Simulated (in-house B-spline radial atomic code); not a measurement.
**The radium ion Ra⁸⁺: [Kr] 4d9 4f14 5s2 5p6 5d10 6s2 6f1 (an excited or competing configuration)**

All numbers are computed (Dirac-Hartree-Fock, average of configuration; Fermi nucleus of rms radius 5.7211 fm) with an all-electron radial atomic-structure program (B-spline basis), not measured.

Effective charges: Z_r = [3n² - l(l+1)]/(2<r>) from the radius, Z_e = n√(-2ε) from the energy, and Slater's rules. Values are occupation-weighted means over j. An effective charge above Z reflects the relativistic contraction of the inner shells.

```json
{"shell": "1s", "electrons": "2", "ε (eV)": "-104790", "<r> (bohr)": "0.01457", "Z_r": "102.99", "Z_e": "87.76", "Slater": "87.70"}
{"shell": "2s", "electrons": "2", "ε (eV)": "-19532", "<r> (bohr)": "0.06043", "Z_r": "99.29", "Z_e": "75.78", "Slater": "83.85"}
{"shell": "2p", "electrons": "6", "ε (eV)": "-16729", "<r> (bohr)": "0.05571", "Z_r": "89.76", "Z_e": "70.13", "Slater": "83.85"}
{"shell": "3s", "electrons": "2", "ε (eV)": "-5024.5", "<r> (bohr)": "0.157", "Z_r": "86.01", "Z_e": "57.65", "Slater": "76.75"}
{"shell": "3p", "electrons": "6", "ε (eV)": "-4213.1", "<r> (bohr)": "0.1596", "Z_r": "78.34", "Z_e": "52.79", "Slater": "76.75"}
{"shell": "3d", "electrons": "10", "ε (eV)": "-3349", "<r> (bohr)": "0.1465", "Z_r": "71.69", "Z_e": "47.07", "Slater": "66.85"}
{"shell": "4s", "electrons": "2", "ε (eV)": "-1370.5", "<r> (bohr)": "0.3425", "Z_r": "70.07", "Z_e": "40.15", "Slater": "60.25"}
{"shell": "4p", "electrons": "6", "ε (eV)": "-1095.4", "<r> (bohr)": "0.3645", "Z_r": "63.11", "Z_e": "35.89", "Slater": "60.25"}
{"shell": "4d", "electrons": "9", "ε (eV)": "-771.16", "<r> (bohr)": "0.3831", "Z_r": "54.82", "Z_e": "30.11", "Slater": "49.20"}
{"shell": "4f", "electrons": "14", "ε (eV)": "-430.6", "<r> (bohr)": "0.3824", "Z_r": "47.07", "Z_e": "22.50", "Slater": "38.45"}
{"shell": "5s", "electrons": "2", "ε (eV)": "-386.42", "<r> (bohr)": "0.727", "Z_r": "51.58", "Z_e": "26.65", "Slater": "31.20"}
{"shell": "5p", "electrons": "6", "ε (eV)": "-298.61", "<r> (bohr)": "0.8085", "Z_r": "45.14", "Z_e": "23.42", "Slater": "31.20"}
{"shell": "5d", "electrons": "10", "ε (eV)": "-189.56", "<r> (bohr)": "0.9451", "Z_r": "36.50", "Z_e": "18.66", "Slater": "17.85"}
{"shell": "6s", "electrons": "2", "ε (eV)": "-133.17", "<r> (bohr)": "1.501", "Z_r": "35.97", "Z_e": "18.77", "Slater": "13.35"}
{"shell": "6f", "electrons": "1", "ε (eV)": "-51.82", "<r> (bohr)": "2.93", "Z_r": "16.38", "Z_e": "11.71", "Slater": "9.00"}
```

The least bound orbital is 6f7/2 at -51.72 eV, and it is also the most diffuse (<r> = 2.938 bohr). The part-filled 4d shell lies below the filled 6s shell in orbital energy.

Spin-orbit splittings of the orbital energies (j = l + 1/2 above j = l - 1/2 when positive): 2p 3080 eV, 3p 709.4 eV, 3d 145.9 eV, 4p 184.1 eV, 4d 34.57 eV, 4f 8.557 eV, 5p 41.92 eV, 5d 6.345 eV, 6f 0.2249 eV.

For the 1s electron the small component carries 11.5 % of the norm, the zero-frequency Breit interaction raises the level by 437.6 eV, self-energy by 293 eV, and vacuum polarisation lowers it by 68.55 eV.

The density falls to 0.001 bohr⁻³ at 4.028 bohr; Σ<r²> = 35.963 bohr² gives, by the non-relativistic formula and without the paramagnetism of open shells, a Langevin diamagnetic susceptibility of -28.48×10⁻⁶ cm³/mol.

Time and hardware: the calculation behind this needed 1.6 s (wall time) on one thread (processor not recorded).
